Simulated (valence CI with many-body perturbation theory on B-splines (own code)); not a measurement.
**Cm54+: E2, M1 decay**

Level of theory: configuration interaction combined with many-body perturbation theory (CI+MBPT): six valence electrons over a frozen Dirac-Fock core [Kr], a basis of 7 s, 7 p, 8 d, 6 f, 4 g, 1 h functions for each j, with the one-electron correlation potential Σ1 (screened to all orders), the two-electron term Σ2, the three-electron term Σ3, Breit, model QED; selected single and double excitations, second order for the rest, scaled by the run's own slope (own B-spline code, finite nucleus).

No measured spectrum was set against this ion. As an estimate, large intervals hold to a few tenths of a per cent, small ones and those within an open d or f shell to about a per cent. Among the levels kept, up to 670 cm⁻¹ of a level comes from second order outside the variational space, and about a tenth of that is noise between levels of different J, which matters for small intervals. The list stops below the first excitations out of the core. Only levels of the ground parity were solved; by the run's estimate the other parity begins above the list, which can be wrong where configurations are misplaced.

Lines 51 to 89 of 89 in falling wavelength, among levels below 198.11 eV, chosen from the decays that carry over 1 % of a level's rate. Wavelengths and rates use the calculated energies. Electric multipoles are in the length gauge with retardation, E1 and E2 with the static RPA response of the core. M1 uses the relativistic operator with retardation. Weak lines are less certain than strong ones. Lines between different terms over intervals too small for the method are left out, as are lines whose strength nearly cancels. The highest levels of a list are the least certain. Branching is blank where the lifetime is uncertain.

Levels are named by their leading jj configuration (3d3/2^4 stands for four electrons in 3d with j = 3/2), which in mixed levels can hold well under half, so a name can repeat and another be missing. Letters in brackets count levels of one name in rising energy.

```
λ vac (Å)                      Upper                      Lower  Type   A (s⁻¹)  Branch %
    171.7      (4d3/2^2 4d5/2^4) J=6      (4d3/2^3 4d5/2^3) J=6    M1  1.43e+06      69.8
    171.0  (4d3/2^2 4d5/2^4) J=4 [a]  (4d3/2^3 4d5/2^3) J=4 [a]    M1  4.76e+06      79.3
    170.8      (4d3/2^2 4d5/2^4) J=6      (4d3/2^3 4d5/2^3) J=5    M1  6.15e+05      30.0
    170.4  (4d3/2^2 4d5/2^4) J=4 [c]  (4d3/2^3 4d5/2^3) J=3 [c]    M1  1.41e+06      45.5
    169.8  (4d3/2^2 4d5/2^4) J=2 [b]  (4d3/2^3 4d5/2^3) J=2 [a]    M1  1.63e+06      49.7
    169.1  (4d3/2^2 4d5/2^4) J=4 [c]  (4d3/2^3 4d5/2^3) J=4 [b]    M1  1.07e+06      34.4
    168.2  (4d3/2^2 4d5/2^4) J=3 [a]  (4d3/2^3 4d5/2^3) J=4 [a]    M1  1.96e+06      34.2
    167.2  (4d3/2^2 4d5/2^4) J=3 [a]  (4d3/2^3 4d5/2^3) J=3 [a]    M1  2.35e+06      40.9
    164.9      (4d3/2^2 4d5/2^4) J=5  (4d3/2^3 4d5/2^3) J=4 [a]    M1  2.07e+05       5.8
    163.0      (4d3/2^3 4d5/2^3) J=0      (4d3/2^4 4d5/2^2) J=2    E2  1.60e+04          
    162.8  (4d3/2^2 4d5/2^4) J=4 [b]      (4d3/2^3 4d5/2^3) J=5    M1  1.94e+06      67.6
    162.7  (4d3/2^3 4d5/2^3) J=3 [b]      (4d3/2^4 4d5/2^2) J=4    M1  9.35e+05      73.4
    161.7      (4d3/2^2 4d5/2^4) J=1  (4d3/2^3 4d5/2^3) J=1 [a]    M1  1.76e+06      36.0
    157.8  (4d3/2^2 4d5/2^4) J=2 [c]  (4d3/2^3 4d5/2^3) J=3 [b]    M1  1.79e+05       3.5
    157.6  (4d3/2^2 4d5/2^4) J=3 [b]  (4d3/2^3 4d5/2^3) J=4 [a]    M1  2.98e+05       7.5
    156.7  (4d3/2^2 4d5/2^4) J=2 [b]  (4d3/2^3 4d5/2^3) J=1 [a]    M1  7.22e+04       2.2
    156.1  (4d3/2^3 4d5/2^3) J=1 [b]      (4d3/2^4 4d5/2^2) J=2    M1  1.08e+05       6.6
    155.7  (4d3/2^2 4d5/2^4) J=2 [c]  (4d3/2^3 4d5/2^3) J=2 [a]    M1  2.25e+05       4.4
    155.2  (4d3/2^3 4d5/2^3) J=4 [b]      (4d3/2^4 4d5/2^2) J=2    E2  7.22e+02       1.2
    154.3  (4d3/2^3 4d5/2^3) J=2 [b]      (4d3/2^4 4d5/2^2) J=2    M1  2.68e+05      93.8
    154.1  (4d3/2^3 4d5/2^3) J=3 [c]      (4d3/2^4 4d5/2^2) J=2    M1  4.43e+05      54.3
    152.5  (4d3/2^2 4d5/2^4) J=4 [c]  (4d3/2^3 4d5/2^3) J=3 [b]    M1  4.41e+04       1.4
    152.4  (4d3/2^2 4d5/2^4) J=4 [b]  (4d3/2^3 4d5/2^3) J=3 [a]    M1  2.47e+05       8.6
    152.0  (4d3/2^2 4d5/2^4) J=2 [d]  (4d3/2^3 4d5/2^3) J=3 [c]    M1  7.36e+05      27.5
    151.9  (4d3/2^2 4d5/2^4) J=2 [d]  (4d3/2^3 4d5/2^3) J=2 [b]    M1  1.62e+05       6.1
    151.5  (4d3/2^2 4d5/2^4) J=2 [b]  (4d3/2^3 4d5/2^3) J=3 [a]    M1  4.28e+05      13.1
    150.2  (4d3/2^2 4d5/2^4) J=2 [d]  (4d3/2^3 4d5/2^3) J=1 [b]    M1  8.36e+05      31.2
    147.3  (4d3/2^3 4d5/2^3) J=4 [b]      (4d3/2^4 4d5/2^2) J=4    M1  4.87e+04      84.2
    147.3  (4d3/2^3 4d5/2^3) J=4 [b]      (4d3/2^4 4d5/2^2) J=4    E2  3.76e+03       6.5
    146.5  (4d3/2^3 4d5/2^3) J=2 [b]      (4d3/2^4 4d5/2^2) J=4    E2  7.50e+03       2.6
    146.4  (4d3/2^3 4d5/2^3) J=3 [c]      (4d3/2^4 4d5/2^2) J=4    M1  3.69e+05      45.2
    140.2  (4d3/2^2 4d5/2^4) J=2 [c]  (4d3/2^3 4d5/2^3) J=3 [a]    M1  3.91e+05       7.6
    137.6  (4d3/2^2 4d5/2^4) J=2 [d]  (4d3/2^3 4d5/2^3) J=3 [b]    M1  5.66e+05      21.2
    136.7  (4d3/2^2 4d5/2^4) J=4 [c]  (4d3/2^3 4d5/2^3) J=4 [a]    M1  3.33e+05      10.7
    136.1  (4d3/2^2 4d5/2^4) J=2 [d]  (4d3/2^3 4d5/2^3) J=2 [a]    M1  1.80e+05       6.7
    136.0  (4d3/2^2 4d5/2^4) J=4 [c]  (4d3/2^3 4d5/2^3) J=3 [a]    M1  2.20e+05       7.1
    133.9  (4d3/2^2 4d5/2^4) J=0 [b]  (4d3/2^3 4d5/2^3) J=1 [b]    M1  3.37e+06      96.2
    127.6  (4d3/2^2 4d5/2^4) J=2 [d]  (4d3/2^3 4d5/2^3) J=1 [a]    M1  1.35e+05       5.0
    115.7  (4d3/2^2 4d5/2^4) J=0 [b]  (4d3/2^3 4d5/2^3) J=1 [a]    M1  6.87e+04       2.0
```

Timing: the calculation behind this took 20 min on one thread of Intel Xeon at 2.3 GHz. The host was shared, so the time is rough.
